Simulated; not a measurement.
Charge is removed step by step from the 6d5/2 level of neutral copernicium, starting from [Rn] 5f14 6d(3/2: 4, 5/2: 6) 7s2. All-electron calculation, Dirac Kohn-Sham, PBE, spin-unpolarised, spherical densities, finite nucleus; Fermi nuclear charge, rms radius 6.07 fm (estimated from 0.836 A^(1/3) + 0.57 fm). Program: a radial shooting solver on a logarithmic mesh with Libxc functionals.

| removed (e) | E - E(0) (eV) | eigenvalue (eV) | E minus straight line (eV) |
|---|---|---|---|
| 0 | 0.000 | -6.981 | 0.000 |
| 0.125 | 0.947 | -8.177 | -0.547 |
| 0.25 | 2.045 | -9.395 | -0.943 |
| 0.375 | 3.297 | -10.636 | -1.185 |
| 0.5 | 4.705 | -11.897 | -1.270 |
| 0.625 | 6.272 | -13.179 | -1.197 |
| 0.75 | 8.000 | -14.479 | -0.963 |
| 0.875 | 9.893 | -15.798 | -0.564 |
| 1 | 11.951 | -17.134 | 0.000 |

Removing the whole electron costs 11.951 eV by Delta-SCF, against 6.981 eV from minus the eigenvalue at the starting occupation. Slater's transition state (half an electron removed) gives 11.897 eV. Integrating minus the eigenvalue over the occupation (Janak's theorem) gives 11.951 eV. The mean slope of the eigenvalue, de/dn, is 10.2 eV per electron.

Time and hardware: 9 timed runs behind this took 0.15 to 0.16 s of wall time each (median 0.15 s), on one thread (processor not recorded).
